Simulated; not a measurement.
The numbers below are computed, except where a source is named.
Task: Spin polarisation of the 5f10 shell in Es3+. Start: [Rn] 5f(up 5, down 5); electrons of 5f are moved from spin down to spin up, other shells keep equal spins. Code: a radial shooting solver on a logarithmic mesh with Libxc functionals. Model: scalar-relativistic Kohn-Sham, PBE, spin-polarised, spherical densities, finite nucleus; Fermi nuclear charge, rms radius of each element as measured or else 0.836 A^(1/3) + 0.57 fm. Estimate the energy gained and the exchange splitting at a moment of 4 Bohr magnetons.

Result: At moment 4 the spin-polarisation energy is -2.415 eV and the 5f exchange splitting 2.418 eV, that is 0.604 eV per Bohr magneton; E = -I m^2/4 would give I = 0.604 eV.

Of two timed runs behind this, the shorter took 0.37 s of wall time and the longer 0.56 s, on one thread (processor not recorded).
